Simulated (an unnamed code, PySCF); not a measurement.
Species: C₄H₅FO, charge 0, multiplicity 1. SMILES: C(F)(=C)CC=O
Structure (B3LYP-D3(BJ)/def2-TZVP (unnamed code) minimum search):
```xyz
11

C     -1.9598    -0.3652    -0.6546
C     -0.9815    -0.0685     0.1812
F     -1.1389     0.9442     1.0734
C      0.3674    -0.6940     0.2898
C      1.4753     0.2397    -0.1686
O      2.4005    -0.1159    -0.8464
H     -1.8332    -1.1622    -1.3713
H     -2.8941     0.1764    -0.6333
H      0.4222    -1.6148    -0.2876
H      0.5605    -0.9314     1.3434
H      1.3825     1.2896     0.1722
```

Wanted: atomisation energy (electronic, to ground-state atoms), in kcal/mol. Cores are frozen in the correlated levels unless marked. Open shells are spin-unrestricted. No spin-orbit coupling. Non-relativistic. The coupled-cluster limit lacks core correlation, which all-electron functionals hold. CBS marks a two-point X^-3 extrapolation of the correlation energy; Hartree-Fock from the larger set. The bracket is a focal-point correction in the basis named.

```json
[
 {"level": "HF/STO-3G", "program": "unnamed code", "atomisation energy (kcal/mol)": "891.1", "minus last row": "-237.2", "rough core time": "-"},
 {"level": "HF/cc-pVDZ", "program": "unnamed code", "atomisation energy (kcal/mol)": "790.9", "minus last row": "-337.4", "rough core time": "-"},
 {"level": "HF-D3(BJ)/def2-TZVPD", "program": "PySCF + dftd3", "atomisation energy (kcal/mol)": "846.2", "minus last row": "-282.1", "rough core time": "-"},
 {"level": "B3LYP-D4/def2-TZVPD", "program": "unnamed code + dftd4", "atomisation energy (kcal/mol)": "1129.1", "minus last row": "0.8", "rough core time": "under 20 s"},
 {"level": "PBE0/def2-QZVPP", "program": "unnamed code", "atomisation energy (kcal/mol)": "1136.7", "minus last row": "8.4", "rough core time": "under 20 s"},
 {"level": "BHLYP/def2-TZVPD", "program": "unnamed code", "atomisation energy (kcal/mol)": "1078.5", "minus last row": "-49.8", "rough core time": "under 20 s"},
 {"level": "HSE06/def2-TZVPD", "program": "unnamed code", "atomisation energy (kcal/mol)": "1136.9", "minus last row": "8.6", "rough core time": "under 20 s"},
 {"level": "LC-wPBE-D3(BJ)/def2-TZVPD", "program": "unnamed code + dftd3", "atomisation energy (kcal/mol)": "1136.4", "minus last row": "8.1", "rough core time": "under 20 s"},
 {"level": "B2GP-PLYP/def2-TZVPD", "program": "unnamed code", "atomisation energy (kcal/mol)": "1114.4", "minus last row": "-13.9", "rough core time": "22 s"},
 {"level": "MP2/cc-pVDZ", "program": "unnamed code", "atomisation energy (kcal/mol)": "1069.1", "minus last row": "-59.2", "rough core time": "-"},
 {"level": "RI-MP2/CBS(cc-pVTZ,cc-pVQZ)", "program": "unnamed code", "atomisation energy (kcal/mol)": "1157.8", "minus last row": "29.5", "rough core time": "30 s"},
 {"level": "SCS-MP2/cc-pVTZ", "program": "unnamed code", "atomisation energy (kcal/mol)": "1114.5", "minus last row": "-13.8", "rough core time": "-"},
 {"level": "CCSD(T) with core electrons/cc-pwCVTZ", "program": "unnamed code", "atomisation energy (kcal/mol)": "1104.9", "minus last row": "-23.4", "rough core time": "-"},
 {"level": "RI-MP2/CBS(cc-pVTZ,cc-pVQZ)+[CCSD(T)-MP2]/cc-pVDZ", "program": "unnamed code", "atomisation energy (kcal/mol)": "1130.5", "minus last row": "2.2", "rough core time": "50 s"},
 {"level": "RI-MP2/CBS(cc-pVTZ,cc-pVQZ)+[CCSD(T)-MP2]/cc-pVTZ", "program": "unnamed code", "atomisation energy (kcal/mol)": "1128.3", "minus last row": "0.0", "rough core time": "8 min"}
]
```

Core times are rough, on shared machines, summed over the molecules involved; a dash marks a level read off another run, or run on other hardware, by another program or under a memory cap.
